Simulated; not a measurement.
Pa3+, configuration [Rn] 5f0.25 6d1.75 (fractional occupations, a model configuration).

Method: Dirac Kohn-Sham, PBEsol, spin-unpolarised, spherical densities, point nucleus; open shells are shared between the two j in proportion to 2j + 1; computed with a radial shooting solver on a logarithmic mesh with Libxc functionals.

Energy parts (eV):
| part | energy |
|---|---|
| total | -742698.17 |
| kinetic | 906046.43 |
| electron-nucleus | -1911109.07 |
| Hartree | 274915.21 |
| exchange-correlation | -12550.73 |

Orbitals (lengths in bohr, moments of r in powers of bohr; r(90%) holds 90 % of the orbital's charge):
[
 {"orbital": "1s1/2", "occ.": "2", "eigenvalue (eV)": "-112788.2", "r(90%)": "0.0256", "<r>": "0.01386", "<1/r>": "120.6"},
 {"orbital": "2s1/2", "occ.": "2", "eigenvalue (eV)": "-21001.42", "r(90%)": "0.0908", "<r>": "0.05746", "<1/r>": "30.40"},
 {"orbital": "2p1/2", "occ.": "2", "eigenvalue (eV)": "-20241.20", "r(90%)": "0.0788", "<r>": "0.04661", "<1/r>": "30.29"},
 {"orbital": "2p3/2", "occ.": "4", "eigenvalue (eV)": "-16615.59", "r(90%)": "0.0922", "<r>": "0.05670", "<1/r>": "22.50"},
 {"orbital": "3s1/2", "occ.": "2", "eigenvalue (eV)": "-5304.083", "r(90%)": "0.221", "<r>": "0.1496", "<1/r>": "11.07"},
 {"orbital": "3p1/2", "occ.": "2", "eigenvalue (eV)": "-4959.611", "r(90%)": "0.213", "<r>": "0.1406", "<1/r>": "10.96"},
 {"orbital": "3p3/2", "occ.": "4", "eigenvalue (eV)": "-4126.732", "r(90%)": "0.238", "<r>": "0.1588", "<1/r>": "8.900"},
 {"orbital": "3d3/2", "occ.": "4", "eigenvalue (eV)": "-3580.584", "r(90%)": "0.213", "<r>": "0.1370", "<1/r>": "8.804"},
 {"orbital": "3d5/2", "occ.": "6", "eigenvalue (eV)": "-3410.690", "r(90%)": "0.220", "<r>": "0.1424", "<1/r>": "8.385"},
 {"orbital": "4s1/2", "occ.": "2", "eigenvalue (eV)": "-1364.179", "r(90%)": "0.467", "<r>": "0.3257", "<1/r>": "4.739"},
 {"orbital": "4p1/2", "occ.": "2", "eigenvalue (eV)": "-1209.778", "r(90%)": "0.470", "<r>": "0.3243", "<1/r>": "4.625"},
 {"orbital": "4p3/2", "occ.": "4", "eigenvalue (eV)": "-993.7385", "r(90%)": "0.521", "<r>": "0.3606", "<1/r>": "3.915"},
 {"orbital": "4d3/2", "occ.": "4", "eigenvalue (eV)": "-747.6242", "r(90%)": "0.531", "<r>": "0.3579", "<1/r>": "3.735"},
 {"orbital": "4d5/2", "occ.": "6", "eigenvalue (eV)": "-707.7932", "r(90%)": "0.546", "<r>": "0.3689", "<1/r>": "3.587"},
 {"orbital": "4f5/2", "occ.": "6", "eigenvalue (eV)": "-384.6202", "r(90%)": "0.559", "<r>": "0.3596", "<1/r>": "3.316"},
 {"orbital": "4f7/2", "occ.": "8", "eigenvalue (eV)": "-374.3489", "r(90%)": "0.567", "<r>": "0.3651", "<1/r>": "3.260"},
 {"orbital": "5s1/2", "occ.": "2", "eigenvalue (eV)": "-324.5892", "r(90%)": "0.963", "<r>": "0.6818", "<1/r>": "2.094"},
 {"orbital": "5p1/2", "occ.": "2", "eigenvalue (eV)": "-265.2007", "r(90%)": "1.01", "<r>": "0.7104", "<1/r>": "1.982"},
 {"orbital": "5p3/2", "occ.": "4", "eigenvalue (eV)": "-214.6036", "r(90%)": "1.12", "<r>": "0.7888", "<1/r>": "1.722"},
 {"orbital": "5d3/2", "occ.": "4", "eigenvalue (eV)": "-127.6705", "r(90%)": "1.29", "<r>": "0.8854", "<1/r>": "1.502"},
 {"orbital": "5d5/2", "occ.": "6", "eigenvalue (eV)": "-120.1338", "r(90%)": "1.33", "<r>": "0.9129", "<1/r>": "1.448"},
 {"orbital": "6s1/2", "occ.": "2", "eigenvalue (eV)": "-73.1113", "r(90%)": "2.09", "<r>": "1.476", "<1/r>": "0.9040"},
 {"orbital": "6p1/2", "occ.": "2", "eigenvalue (eV)": "-55.3444", "r(90%)": "2.32", "<r>": "1.630", "<1/r>": "0.8094"},
 {"orbital": "6p3/2", "occ.": "4", "eigenvalue (eV)": "-46.1155", "r(90%)": "2.60", "<r>": "1.827", "<1/r>": "0.7075"},
 {"orbital": "5f5/2", "occ.": "0.107143", "eigenvalue (eV)": "-30.6307", "r(90%)": "2.15", "<r>": "1.365", "<1/r>": "0.9593"},
 {"orbital": "5f7/2", "occ.": "0.142857", "eigenvalue (eV)": "-29.7528", "r(90%)": "2.19", "<r>": "1.392", "<1/r>": "0.9399"},
 {"orbital": "6d3/2", "occ.": "0.7", "eigenvalue (eV)": "-24.8591", "r(90%)": "3.52", "<r>": "2.414", "<1/r>": "0.5272"},
 {"orbital": "6d5/2", "occ.": "1.05", "eigenvalue (eV)": "-23.9376", "r(90%)": "3.63", "<r>": "2.491", "<1/r>": "0.5097"}
]

The highest occupied level is 6d5/2 at -23.938 eV. The density falls to 0.001 e/bohr^3 at r = 3.96 bohr.

Time and hardware: the calculation behind this took 0.36 s on one thread of Intel Xeon Platinum 8259CL. The host was shared, so the time is rough.
